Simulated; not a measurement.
A set of 12 reactions (ligand exchange), with CCSD(T)/CBS values in kJ/mol:

```
                                                                             reaction      ΔE
                      `O[Si@H](Cl)C[Si@H](O)Cl` + H₂S → `O[SiH](S)Cl` + `C[SiH](O)Cl`   -40.2
                                        `N[SiH2][SbH2]` + H–F → `F[SiH2][SbH2]` + NH₃   -80.5
                                    `BO[SiH2]N` + `[SiH3]S` → `BO[SiH2]S[SiH3]` + NH₃    -7.4
   `COB(O)O[SiH3]` + `C[N](C)[Y]([OH])[OH]` → `C[N](C)[Y]([OH])[O][SiH3]` + `COB(O)O`   -38.1
                         `[F][Ga]([F])[O][SiH3]` + HI → `[F][Ga]([F])[I]` + `O[SiH3]`   -61.4
                  `[CH3][W]([NH2])(=[O])=[S]` + H–F → `[NH2][W](=[O])([F])=[S]` + CH₄  -121.9
                                         `C[SiH2][GeH3]` + CH₃OH → `CO[SiH2]C` + GeH₄   -76.2
                              `F[SiH2]NC[SiH3]` + `C#CS` → `C#CS[SiH3]` + `CN[SiH2]F`   -79.8
`[CH3][GeH]([CH3])[SiH3]` + `C[S][Sn][OH]` → `C[S][Sn][O][SiH3]` + `[CH3][GeH2][CH3]`   -93.2
                        `C=[C](Cl)[AlH][SiH3]` + `C=N` → `C=[N][AlH][SiH3]` + `C=CCl`   -64.8
                      `[SiH3]OCS[SiH3]` + `C=C(N)Br` → `C=C(Br)N[SiH3]` + `[SiH3]OCS`     5.1
                 `N[SiH2][AlH][SeH]` + `C[SiH2]O` → `C[SiH2]O[SiH2]N` + `[AlH2][SeH]`  -136.1
```

Calculated with an electronic-structure code (gas phase, PBE0-D4/def2-TZVP geometries, no zero-point term in ΔE). CCSD(T)/CBS is the MP2 limit (def2-TZVPP, def2-QZVPP) plus CCSD(T) − MP2 in def2-TZVPP, frozen cores. This one scheme is used for every species. DFT in def2-TZVPP. B3LYP here is the variant with VWN-RPA as its local correlation; programs differ in this. def2 core potentials past Kr. For Br, Ga, Ge, I, Sb, Se, Sn, W, Y outer-core shells are correlated without core-valence functions, which leaves a few kJ/mol of doubt a bond. Scalar relativity is left out up to krypton. Each species was taken in one conformer, which may not be the lowest.

Give the mean, mean absolute and largest difference (level minus CCSD(T)/CBS, kJ/mol) for: PBE-D4, PBE0-D4, B3LYP-D4, ωB97X-V, ωB97M-V, PBE, r2SCAN, B3LYP, HF/def2-TZVPP, MP2/def2-TZVPP, CCSD/def2-TZVPP, HF/def2-QZVPP, MP2/def2-QZVPP, CCSD/CBS(def2). (Best estimate.)

The calculation gave: 
| level | mean | mean absolute | largest |
| --- | --- | --- | --- |
| PBE-D4 | 3.5 | 10.3 | 28.6 |
| PBE0-D4 | 2.3 | 7.1 | 18.4 |
| B3LYP-D4 | -2.6 | 3.7 | -20.3 |
| ωB97X-V | -1.5 | 3.7 | -20.2 |
| ωB97M-V | -1.8 | 3.9 | -14.7 |
| PBE | 2.1 | 11.0 | 29.5 |
| r2SCAN | -3.3 | 6.5 | -27.6 |
| B3LYP | -4.8 | 7.4 | -28.0 |
| HF/def2-TZVPP | -10.9 | 14.9 | -27.2 |
| MP2/def2-TZVPP | -1.8 | 3.1 | -7.7 |
| CCSD/def2-TZVPP | -0.2 | 3.8 | 9.8 |
| HF/def2-QZVPP | -11.6 | 16.0 | -29.8 |
| MP2/def2-QZVPP | -2.5 | 3.2 | -8.5 |
| CCSD/CBS(def2) | -0.9 | 1.7 | -3.8 |

The largest T1 diagnostic in the set is 0.022, for `[CH3][W]([NH2])(=[O])=[S]` (customary mark 0.02).

CCSD(T)/CBS is a level of theory with its own doubt, and the functionals carry their triple-zeta basis error, so these figures describe this set and don't rank the functionals.

Wall times of runs on species here (2 to 17 atoms): PBE-D4/def2-TZVPP single point (46 runs), 0.2 to 6 s each on 2 to 4 threads, plus one NVIDIA H100 GPU for 6 of the runs; B3LYP-D4/def2-TZVPP single point (46 runs), 0.25 to 9 s each on 2 to 4 threads, plus one NVIDIA H100 GPU for 6 of the runs; wB97X-V/def2-TZVPP single point (46 runs), 0.4 to 13 s each on 2 to 4 threads, plus one NVIDIA H100 GPU for 6 of the runs; CCSD(T)/def2-QZVPP single point (13 runs), 0.75 s to 2.2 min each on 2 to 4 threads, plus one NVIDIA H100 GPU for 3 of the runs; PBE0-D4/def2-TZVP relaxation (46 runs), 0.6 s to 3.9 min each on 2 to 4 threads, plus one NVIDIA H100 GPU for 6 of the runs; PBE0-D4/def2-TZVP vibrational analysis (35 runs), 1.2 s to 4.2 min each on 2 to 4 threads, plus one NVIDIA H100 GPU for one of the runs. They ran on various AMD EPYC, Arm Neoverse and Intel Xeon processors (where recorded). Some hosts and some GPUs were shared, and the program was a development build.
